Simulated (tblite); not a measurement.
Compound: C₂H₇ClF₂Si₂.
Structure used (GFN2-xTB), in Å, numbered top down from 1:
```xyz
14
C2H7ClF2Si2 angstrom
F      2.1691   -0.4515   -1.2330
Si     1.2747    0.8839   -1.2103
C      0.3919    0.8367    0.5036
F     -0.6462    1.7479    0.5090
Cl     1.6031    1.4935    1.6898
C     -0.1126   -0.4966    0.9936
Si    -1.6021   -1.1577   -0.0029
H      2.1885    2.0057   -1.2749
H      0.3136    0.7432   -2.2897
H      0.7146   -1.2053    0.9592
H     -0.4121   -0.3995    2.0402
H     -2.6599   -0.1510   -0.0373
H     -1.1614   -1.4882   -1.3605
H     -2.0617   -2.3616    0.6910
```

Calculated harmonic vibrations of the isolated species, GFN2-xTB (tblite), most abundant isotopes, no scaling. Against measured fundamentals such values can be off by several per cent, at times by over 20. Modes of hydrogen on silicon can be 10 to 20 % off. One conformer, not necessarily the lowest.

Harmonic wavenumbers (cm⁻¹): 30.2, 56.0, 109.8, 134.4, 157.6, 190.6, 243.7, 289.6, 345.2, 363.3, 488.4, 516.0, 528.5, 534.0, 621.1, 697.8, 705.6, 748.4, 763.7, 773.3, 782.0, 792.0, 809.6, 831.8, 964.2, 1096.4, 1195.9, 1241.2, 1461.1, 2256.8, 2273.1, 2302.1, 2364.3, 2402.3, 2960.8, 2999.5.

A = 1586, B = 1135, C = 844.0 MHz; mass 159.974 u (most abundant isotopes); point group C1, symmetry number 1.

Question: What is the zero-point energy?

Answer: ½Σν̃ = 17515 cm⁻¹ = 50.08 kcal/mol.

Question: Entropy at 350 K, 1 bar (ideal gas, RRHO, classical rotation)?

Answer: Translation 41.94, rotation 30.22, vibration 37.60: S = 109.8 cal/(mol K).

Question: And Cp and H(350 K) − H(0)?

Answer: Cp = 43.56 cal/(mol K), of which vibrations give 35.61 (their classical limit is 36 R = 71.5); H(350 K) − H(0) = 9.45 kcal/mol without the zero-point energy, 6.67 from vibrations.

Question: Blend soft modes into free rotors: weight 1/[1 + (100 cm⁻¹/ν̃)⁴] for the oscillator and the rest for a rotor with moment μB/(μ + B), μ = h/(8π²ν), B = 10⁻⁴⁴ kg m². What vibrational entropy results?

Answer: 34.06 cal/(mol K) in place of 37.60, which changes −T·S at 350 K by +1.24 kcal/mol.

Question: What must be added to the electronic energy to get the Gibbs energy at 350 K and 1 bar?

Answer: ZPE + [H(350 K) − H(0)] − T·S = 50.08 + 9.45 − 38.42 = 21.11 kcal/mol.

Question: Which modes carry the vibrational entropy at 350 K?

Answer: 30.2 cm⁻¹: 6.13; 56.0 cm⁻¹: 4.91; 109.8 cm⁻¹: 3.58; 134.4 cm⁻¹: 3.19; 157.6 cm⁻¹: 2.88; 190.6 cm⁻¹: 2.52 cal/(mol K); the other 30 give 14.38 together.

Hindered rotation and anharmonicity are outside this model. Other conformers, if any are populated, would add a mixing term that is left out. The structure is chiral; the term R ln 2 for an equal mix with its mirror image is left out.

The GFN2-xTB harmonic vibrations run behind this (14 atoms in its input) took 0.92 s of wall time on one thread of Arm Neoverse N1. The host was shared with other jobs, which can slow a run.
